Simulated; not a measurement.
# Reading a saddle point

A first-order saddle point of C₂H₆BFO, singlet, PBE0-D4/def2-TZVP, with one imaginary mode of 1160i cm⁻¹:

```xyz
11
angstrom
B -0.4984 -0.3172 0.3509
C 1.2416 -0.1068 0.5688
O -0.8394 -1.0503 -0.7899
C -1.0969 0.3350 -0.9877
H 0.2454 0.6755 0.0188
F -1.0935 -0.3740 1.5640
H 1.5908 0.6523 1.2681
H 1.8564 -0.1447 -0.3287
H 1.3002 -1.0755 1.0715
H -0.5634 0.7784 -1.8283
H -2.1429 0.6273 -0.9075
```

Computed with an electronic-structure code (basis: def2-TZVPP and def2-QZVPP); correlated methods freeze the cores. Extrapolation: Hartree–Fock as exp(−7.88 √X), correlation as X^−2.97.

Task: Which contacts change along the imaginary mode, and what lies on either side? (A judgement: the text doesn't fix the answer.)

Result: By the calculation: The step is C₂H₆BFO ([CH3][O][B]([CH3])[F]) → CH₂BFO ([F][B]1[CH2][O]1) + CH₄, with the molecules in contact on both sides. Shortening one way: B1–C4, C2–H5; lengthening the same way: B1–C2, C4–H5.
```
 pair  one side (Å)  saddle (Å)  other side (Å)
B1–C4          2.43        1.60            1.50
C2–H5          4.45        1.38            1.09
B1–C2          1.56        1.77            3.46
C4–H5          1.09        1.71            3.69
```

Task: Which side is lower, and how far does the saddle lie above each? (To be estimated.)

Result: By the calculation: The side with B1–C2, C4–H5 short is lower by 45.50 kcal/mol; the saddle lies 84.27 kcal/mol above it and 38.78 kcal/mol above the other (CCSD(T) at an estimated basis limit (MP2 extrapolated from triple and quadruple zeta, plus CCSD(T) − MP2 in triple zeta); electronic energies).

The T1 diagnostic stays at or below 0.014.

Labels in which every atom is bracketed show which atoms are joined, not bond orders.

For scale, one of the runs: CCSD(T)/def2-TZVPP, 239 basis functions, launched by `dft run in.yaml --threads 4 --pin off --events-out ev --progress --plain --max-ram 9574MiB`. The run took 2.2 min on 4 CPU threads of an Arm Neoverse V1 (shared host), with 5 GiB of host memory at its peak.
